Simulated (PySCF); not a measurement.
## [Er(NCS)2]+ at several levels of theory

Computed with PySCF 2.14.0 (density fitting, no spin-orbit coupling) at the geometry relaxed with PBE0:

```xyz
7
[Er(NCS)2]+ (singlet in the valence; each metal's 4f electrons, 11 of them, lie in its core potential, out of spins and levels)
Er    0.0000    0.0000   -1.1377
N     1.7045    0.0000    0.0043
C     2.6276    0.0000    0.8039
S     3.8118    0.0000    1.8091
N    -1.7045    0.0000    0.0043
C    -2.6276    0.0000    0.8039
S    -3.8118    0.0000    1.8091
```

```json
{"level": "PBE0", "basis": "Er lcecp-1-SVP with ECP57, N def2-SVP, C def2-SVP, S def2-SVP", "state": "singlet", "HOMO (eV)": "-11.08", "gap (eV)": "3.71", "charge on Er1 (e)": "1.42", "population of f-type functions on Er1 (polarisation alone where 4f lies in the core)": "0.05", "dipole about the centre of mass (D)": "6.45", "largest force component (eV/Å)": "0.01"}
{"level": "revPBE", "basis": "the same", "state": "singlet", "HOMO (eV)": "-9.99", "gap (eV)": "2.05", "charge on Er1 (e)": "1.28", "population of f-type functions on Er1 (polarisation alone where 4f lies in the core)": "0.04", "dipole about the centre of mass (D)": "5.76", "largest force component (eV/Å)": "0.77"}
{"level": "PBE0", "basis": "Er lcecp-1-TZVP with ECP57, N def2-TZVP, C def2-TZVP, S def2-TZVP", "state": "singlet", "HOMO (eV)": "-11.04", "gap (eV)": "3.70", "charge on Er1 (e)": "1.76", "population of f-type functions on Er1 (polarisation alone where 4f lies in the core)": "0.04", "dipole about the centre of mass (D)": "6.45", "largest force component (eV/Å)": "0.42"}
```

In the lcecp rows the 4f levels are missing from HOMO and gap, and the state counts the valence alone.

Charges are Mulliken's, which hang on the basis. The relaxation used the grid (50, 194), these runs (75, 302) or, all-electron (x2c bases, spin-free X2C Hamiltonian), (99, 590).

Question: What does B3LYP with Er lcecp-1-SVP with ECP57, N def2-SVP, C def2-SVP, S def2-SVP give here?

Answer: state singlet, HOMO (eV) -10.79, gap (eV) 3.11, charge on Er1 (e) 1.35, population of f-type functions on Er1 (polarisation alone where 4f lies in the core) 0.05, dipole about the centre of mass (D) 6.17, largest force component (eV/Å) 0.31. Time: 8.4 s on 2 threads of Arm Neoverse V1, with other jobs on the host, from an already converged density.

In the first row's basis the gap widens with exact exchange: 2.1 eV for revPBE (none); 3.1 to 3.7 eV for B3LYP, PBE0 (a fixed share).

An lcecp potential fixes the number of 4f electrons, so in runs with it no electron can move into or out of that shell.
